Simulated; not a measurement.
Results of a calculation; reference values are marked as such.
The polonium ion Po44+, 40 electrons, occupied as [Kr] 4d4.

Level of theory: Dirac Kohn-Sham, PBE, spin-unpolarised, spherical densities, point nucleus; open shells are shared between the two j in proportion to 2j + 1 (a radial shooting solver on a logarithmic mesh with Libxc functionals).

Energy parts (eV):
| part | energy |
|---|---|
| total | -570523.32 |
| kinetic | 676725.19 |
| electron-nucleus | -1362244.56 |
| Hartree | 123757.43 |
| exchange-correlation | -8761.38 |

Orbitals (lengths in bohr, moments of r in powers of bohr; <r^-3> diverges for s and p1/2):
orbital  occ.  eigenvalue (eV)      <r>      <r^2>  <1/r>  <r^-3>  small-component weight
1s1/2       2        -95209.71  0.01553  0.0003352  105.4       -                1.03e-01
2s1/2       2        -18886.24  0.06462   0.005010  26.17       -                2.40e-02
2p1/2       2        -18233.65  0.05289   0.003514  26.09       -                2.41e-02
2p3/2       4        -15775.56  0.06205   0.004689  20.53   25490                2.10e-02
3s1/2       2        -6114.228   0.1664    0.03181  9.691       -                8.27e-03
3p1/2       2        -5825.643   0.1570    0.02879  9.589       -                8.20e-03
3p3/2       4        -5259.801   0.1729    0.03468  8.140    6254                7.35e-03
3d3/2       4        -4798.774   0.1498    0.02622  8.022    1099                7.20e-03
3d5/2       6        -4678.620   0.1546    0.02779  7.705   889.0                6.97e-03
4s1/2       2        -2755.991   0.3392     0.1296  4.549       -                3.49e-03
4p1/2       2        -2629.295   0.3353     0.1276  4.467       -                3.42e-03
4p3/2       4        -2450.722   0.3594     0.1463  3.976    2032                3.15e-03
4d3/2     1.6        -2251.816   0.3474     0.1382  3.853   351.2                3.00e-03
4d5/2     2.4        -2214.364   0.3541     0.1434  3.746   280.9                2.93e-03
5s1/2       0        -1556.662   0.5869     0.3850  2.573       -                1.83e-03
5p1/2       0        -1496.337   0.5895     0.3901  2.527       -                1.79e-03
5p3/2       0        -1420.694   0.6212     0.4328  2.316   875.8                1.68e-03

The highest occupied level is 4d5/2 at -2214.4 eV. Summed over all electrons, <r^2> = 2.233 bohr^2, which gives a Langevin (diamagnetic) susceptibility term of -1.77 x 10^-6 cm^3/mol.

The run behind this took 0.17 s (wall time) on one thread (processor not recorded).
